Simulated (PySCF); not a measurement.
Compound: TiCp*I3, C₁₀H₁₅I₃Ti (singlet state).
SMILES: `C[c]12->[Ti+]345([I])([I])([I])<-[c]1(C)[c]->3(C)[c-]->4(C)[c]->52C`

The calculation used TDDFT wB97X-D/def2-SVPD, vertical, gas phase, core orbitals frozen in the response, def2 core potentials past Kr (PySCF). Isolated species at its PBE0-D3(BJ)/def2-SVP geometry, gas phase. Spin–orbit coupling is left out.

Problem. What does the calculation give for the low-lying excited states?

Solution. 

| state | E (eV) | λ (nm) | f | \|μ\| (D) | main configurations (H = HOMO, L = LUMO) |
| --- | --- | --- | --- | --- | --- |
| S1 | 2.68 | 463.2 | 0.0001 | 0.11 | H→L/L+1 (≥52%), H-1→L/L+1 (≥36%) |
| S2 | 2.79 | 444.0 | 0.0058 | 0.74 | H→L/L+1 (≥87%) |
| S3 | 2.82 | 439.6 | 0.0054 | 0.71 | H-1→L/L+1 (≥51%), H→L/L+1 (≥37%) |
| S4 | 2.83 | 438.7 | 0.0051 | 0.69 | H-1→L/L+1 (≥75%), H-2→L/L+1 (≥10%) |
| S5 | 2.99 | 415.0 | 0.0004 | 0.18 | H→L+2 (49%), H-2→L/L+1 (≥36%) |
| S6 | 3.00 | 413.4 | 0.0012 | 0.33 | H-2→L/L+1 (≥49%), H-1→L+2 (40%) |
| S7 | 3.17 | 391.5 | 0.0031 | 0.51 | H-2→L+2 (80%), H-1→L+2 (12%) |
| S8 | 3.18 | 389.3 | 0.053 | 2.10 | H-2→L/L+1 (≥42%), H→L+2 (35%) |
| S9 | 3.21 | 386.2 | 0.055 | 2.12 | H-2→L/L+1 (≥36%), H-1→L+2 (34%), H-2→L+2 (13%) |
| S10 | 3.41 | 363.7 | 0.0001 | 0.08 | H-3→L/L+1 (≥50%), H-4→L/L+1 (≥16%), H-8→L/L+1 (≥15%) |
| S11 | 3.51 | 353.2 | 0.0029 | 0.47 | H-3→L/L+1 (≥60%), H-8→L/L+1 (≥14%) |
| S12 | 3.55 | 349.1 | 0.0007 | 0.23 | H-4→L/L+1 (≥47%), H-9→L/L+1 (≥17%), H-3→L/L+1 (≥16%) |
| S13 | 3.61 | 343.6 | 0.0067 | 0.70 | H-4→L/L+1 (≥61%), H-9→L/L+1 (≥12%), H-3→L/L+1 (≥8%) |
| S14 | 3.68 | 337.0 | 0.0001 | 0.07 | H-3→L+2 (65%), H-8→L+2 (12%) |

Triplets (Tamm–Dancoff): T1 2.56 eV, H→L/L+1 (≥61%), H-1→L/L+1 (≥25%); T2 2.58 eV, H→L/L+1 (≥49%), H-1→L/L+1 (≥31%); T3 2.60 eV, H-1→L/L+1 (≥46%), H→L/L+1 (≥20%), H-2→L/L+1 (≥18%).

The lowest singlet lies at 2.68 eV (463 nm, visible) and is dark (f under 0.0005); its leading configuration is HOMO→LUMO/LUMO+1 (≥52%). The most intense listed level is S9 at 3.21 eV (386 nm, f = 0.055), 0.53 eV above S1. S3/S4 lie within about 0.01 eV of each other. For S1 the Löwdin share of titanium is at most 7% in HOMO and 69% in LUMO+1 (ligand-to-metal charge transfer by this measure); for S9 the Löwdin share of titanium is at most 4% in HOMO-2 and 68% in LUMO (ligand-to-metal charge transfer by this measure). The listed states span 1.00 eV, and the widest gap between neighbours is 0.20 eV (S9 to S10). Of the 14 states listed, 2 reach f = 0.01 and 4 stay under 0.0005. Orbital energies (eV): HOMO-3 -9.46, HOMO-2 -8.46, HOMO-1 -8.43, HOMO -8.41, LUMO -1.24, LUMO+1 -1.24, LUMO+2 -0.90. 9 computed singlets (S1 to S9) lie in the visible range (380 to 750 nm), the largest f among them at 386 nm, f = 0.055; light of that wavelength is violet, and its complementary colour is yellow-green; a Tamm–Dancoff triplet lies at 484 nm, without intensity as long as spin–orbit coupling is left out. Orbitals of the list HOMO-3 to LUMO+2 that lie within 0.01 eV of each other are written together with a slash and their weights summed (≥ marks a lower bound); for degenerate orbitals outside that list single weights are arbitrary. The window holds the lowest 15 singlets. The highest level found (3.74 eV, f 0.0001 so far) is left out, since the window may have cut off a degenerate partner.

Run time: the TDDFT wB97X-D/def2-SVPD run behind this (29 atoms in its input) took 3.9 min on 2 threads of AMD EPYC 9R45, with a peak memory of 4.6 GiB. The host was shared, so the time is rough.
